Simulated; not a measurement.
Values are calculated unless marked as measured or tabulated.
All-electron atom: the tantalum ion Ta4+ in [Kr] 4d10 4f14 5s2 5p5.5 5d1 6p0.5 (fractional occupations, a model configuration).

Code: a radial shooting solver on a logarithmic mesh with Libxc functionals. Model: Dirac Kohn-Sham, PBEsol, spin-unpolarised, spherical densities, finite nucleus; open shells fill j = l - 1/2 first; Fermi nuclear charge, rms radius 5.3507 fm.

Energy parts (hartree):
part                       energy
total                 -15615.0348
kinetic                17520.4404
electron-nucleus      -38828.0085
Hartree                 6003.7222
exchange-correlation    -311.1889

Orbitals (lengths in bohr, moments of r in powers of bohr; <r^-3> diverges for s and p1/2):
orbital  occ.  eigenvalue (hartree)  <r^-3>
1s1/2       2             -2472.336       -
2s1/2       2             -425.9416       -
2p1/2       2             -407.2687       -
2p3/2       4             -360.6182   15570
3s1/2       2             -98.86461       -
3p1/2       2             -90.54175       -
3p3/2       4             -80.49956    3500
3d3/2       4             -66.40277   604.0
3d5/2       6             -64.21435   516.2
4s1/2       2             -21.49099       -
4p1/2       2             -18.05741       -
4p3/2       4             -15.74279   806.8
4d3/2       4             -10.09098   121.4
4d5/2       6              -9.66574   101.6
5s1/2       2              -4.33926       -
5p1/2       2              -3.32189       -
5p3/2     3.5              -2.97812   118.8
4f5/2       6              -2.63578   17.89
4f7/2       8              -2.56238   17.05
5d3/2       1              -1.61848   10.76
5d5/2       0              -1.58146   8.965
6s1/2       0              -1.39790       -
6p1/2     0.5              -1.13397       -
6p3/2       0              -1.06887   23.15
6d3/2       0              -0.71552   2.514
6d5/2       0              -0.70674   2.150
5f5/2       0              -0.65427  0.4757
5f7/2       0              -0.65239  0.4724
7p1/2       0              -0.58583       -

The highest occupied level is 6p1/2 at -30.857 eV. The configuration is held as typed, so some empty levels lie below it. The density falls to 0.001 e/bohr^3 at r = 3.58 bohr. The electron density at the nucleus is 1.311e+06 e/bohr^3.

The run behind this took 0.25 s (wall time) on one thread (processor not recorded).
